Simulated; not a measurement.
Results of a calculation; reference values are marked as such.
Task: Isoelectronic series with 1 electrons, each ion in its NIST ground configuration. Level of theory: Dirac Kohn-Sham, PBEsol, spin-unpolarised, spherical densities, finite nucleus; Fermi nuclear charge, rms radius of each element as measured or else 0.836 A^(1/3) + 0.57 fm (a radial shooting solver on a logarithmic mesh with Libxc functionals). Total energies (hartree) and orbital eigenvalues (eV):

ion     configuration  E (hartree)      1s1/2
Pu93+             1s1   -5097.7846  -137933.1
Am94+             1s1   -5227.1952  -141441.2
Cm95+             1s1   -5359.4269  -145025.8
Cf97+             1s1   -5631.3469  -152397.0
Es98+             1s1   -5771.4517  -156195.0
Fm99+             1s1   -5914.3053  -160067.4
Md100+            1s1   -6060.1896  -164022.0

Estimate the row of Bk96+ (1s1).

Result: E (hartree) -5494.0785; 1s1/2 -148675.9.

Cost: 8 timed runs behind this needed 0.01 s of wall time each, on one thread (processor not recorded).
